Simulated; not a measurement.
```yaml
crystal:
  periodic: [false, false, false]
  atoms:
    - {symbol: C, position_ang: [0.133791, 0.759617, 1.714451]}
    - {symbol: C, position_ang: [-0.503767, -0.137336, 0.965768]}
    - {symbol: Si, position_ang: [0.063030, -0.640109, -0.721531]}
    - {symbol: O, position_ang: [1.383101, 0.294139, -1.021819]}
    - {symbol: O, position_ang: [-1.126134, -0.452161, -1.842425]}
    - {symbol: H, position_ang: [-0.220795, 1.047371, 2.700613]}
    - {symbol: H, position_ang: [1.041442, 1.242183, 1.364953]}
    - {symbol: H, position_ang: [-1.408678, -0.593647, 1.365696]}
    - {symbol: H, position_ang: [0.398715, -2.080089, -0.827675]}
    - {symbol: H, position_ang: [1.880471, 0.108551, -1.818954]}
    - {symbol: H, position_ang: [-1.575874, 0.394582, -1.858478]}
basis:
  gaussian: {orbitals: def2-TZVPD}
total_charge: -1
magnetization: {spin_polarized: true, initial_magnetization: 1}
hamiltonian: {xc: {name: HF}}
correlation: {active_space: {window: {electrons: 3, orbitals: 2}}}
scf: {lower_state_search: light}
```

```sh
$ dft run in.yaml --threads 4 --pin off --events-out ev --progress --plain --max-ram 10444MiB
```

How does the program answer? (An estimate is asked.)

The calculation gave: The input was rejected before any iteration.
```
Error: invalid value for `correlation.active_space`: it starts from restricted Hartree–Fock orbitals; set hamiltonian.xc: hf without magnetization.spin_polarized
```
